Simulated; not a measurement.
A set of 12 reactions (redistribution), with CCSD(T)/CBS values in kJ/mol:

```tsv
reaction	ΔE
`CB(S)Br` + `[CH3][GaH2]` → `CB(C)S` + `[GaH2][Br]`	-73.9
`FC(F)[SiH2][SiH3]` + `CO[Si](C)(O)Br` → `C[Si](O)(Br)O[SiH3]` + `C[SiH2]C(F)F`	-202.3
`C[O][Ge]([OH])([SiH3])[Cl]` + `C/N=C(\C)[SiH3]` → `C/C([SiH3])=N\[SiH3]` + `C[O][Ge]([CH3])([OH])[Cl]`	-85.7
`C#C[SiH2]B(C)F` + `[NH2][Al]([NH2])[OH]` → `CB(F)[SiH2]O` + `C#[C][Al]([NH2])[NH2]`	25.3
`C[O][GeH]([Cl])[O]C` + `[OH][Ga]([F])[F]` → `C[O][GeH]([OH])[O]C` + `[F][Ga]([F])[Cl]`	-14.1
`O=C[Se][GeH3]` + `[CH3][AlH][C](=O)S` → `O=C[Se]C(=O)S` + `[CH3][AlH][GeH3]`	69.4
`OC1CB1F` + `B[SiH](N)Cl` → `OC1BC1` + `N[SiH](Cl)BF`	-24.0
`[SiH3][NH][AlH][Cl]` + `FC[SiH2][SnH3]` → `FC[SiH2][AlH][Cl]` + `[SiH3][NH][SnH3]`	100.6
`ClB1N[SiH2]1` + `F[B](Cl)[GeH3]` → `FB1N[SiH2]1` + `Cl[B](Cl)[GeH3]`	15.6
`Cl[SiH](Cl)[GeH3]` + `N[SiH2]N` → `Cl[SiH2][GeH3]` + `N[SiH](N)Cl`	-22.7
`Cl[Si](Cl)(Cl)Cl` + `C#[C][Ti]([F])([F])[Cl]` → `C#C[Si](Cl)(Cl)Cl` + `[F][Ti]([F])([Cl])[Cl]`	-65.7
`[F][Al]([Br])[Br]` + `[NH2][SnH3]` → `[NH2][Al]([F])[Br]` + `[Br][SnH3]`	-56.5
```

Gas-phase electronic energies from the program, PBE0-D4/def2-TZVP geometries. CBS: MP2 limit from def2 TZ/QZ plus the TZ coupled-cluster correction, frozen cores. This one scheme is used for every species. Double bonds are as drawn, so ΔE can hold a change between cis and trans. Functionals use def2-TZVPP. B3LYP here is the variant with VWN-RPA as its local correlation; programs differ in this. def2 core potentials past Kr. For Br, Ga, Ge, Se, Sn, Ti outer-core shells are correlated without core-valence functions, which leaves a few kJ/mol of doubt a bond. Scalar relativity is left out up to krypton. Each species was taken in one conformer, which may not be the lowest. Close contacts that the SMILES don't draw, and that count in the energies: Cl···B 2.18 Å in `B[SiH](N)Cl`; Al···F 2.02 Å in `FC[SiH2][AlH][Cl]`.

Question: Give the mean, mean absolute and largest difference (level minus CCSD(T)/CBS, kJ/mol) for: PBE-D4, r2SCAN-D4, B3LYP-D4, ωB97X-V, PBE, r2SCAN, PBE0, B3LYP, HF/def2-TZVPP, MP2/def2-TZVPP, SCS-MP2/def2-TZVPP, CCSD(T)/def2-TZVPP, MP2/def2-QZVPP, HF/CBS(def2). (Estimate.)

Answer: The calculation gave: 
```
             level  mean  mean absolute  largest
            PBE-D4   4.7            8.4     30.3
         r2SCAN-D4   0.2            4.7     12.6
          B3LYP-D4   0.2            3.8      8.2
           ωB97X-V  -0.1            2.8     10.0
               PBE   4.4            8.3     30.7
            r2SCAN   0.2            4.8     12.6
              PBE0   2.0            6.2     20.1
             B3LYP  -0.2            4.6     10.2
     HF/def2-TZVPP  -7.5           13.4    -38.8
    MP2/def2-TZVPP   0.1            4.1    -10.0
SCS-MP2/def2-TZVPP  -0.8            2.7     -7.5
CCSD(T)/def2-TZVPP   0.3            1.7      4.0
    MP2/def2-QZVPP  -0.3            4.1    -13.2
      HF/CBS(def2)  -8.0           13.5    -39.4
```

The largest T1 diagnostic in the set is 0.024, for `[F][Ti]([F])([Cl])[Cl]` (customary mark 0.02).

CCSD(T)/CBS is a level of theory with its own doubt, and the functionals carry their triple-zeta basis error, so these figures describe this set and don't rank the functionals.

Wall-clock times of runs on species here (4 to 14 atoms): PBE-D4/def2-TZVPP single point (48 runs), 1.1 to 17 s each on 2 to 4 threads, plus one NVIDIA H100 GPU for 6 of the runs; r2SCAN-D4/def2-TZVPP single point (48 runs), 2 to 18 s each on 2 to 4 threads, plus one NVIDIA H100 GPU for 6 of the runs; wB97X-V/def2-TZVPP single point (48 runs), 2.7 to 19 s each on 2 to 4 threads, plus one NVIDIA H100 GPU for 6 of the runs; MP2/def2-QZVPP single point (44 runs), 4.6 to 52 s each on 2 to 4 threads, plus one NVIDIA H100 GPU for 6 of the runs; PBE0-D4/def2-TZVP relaxation (48 runs), 6 s to 1.9 min each on 2 to 4 threads, plus one NVIDIA H100 GPU for 7 of the runs; PBE0-D4/def2-TZVP vibrational analysis (32 runs), 30 s to 4.6 min each on 2 to 4 threads, plus one NVIDIA H100 GPU for one of the runs. They ran on various AMD EPYC, Arm Neoverse and Intel Xeon processors (where recorded). Some hosts and some GPUs were shared with other jobs. The program was a development build.
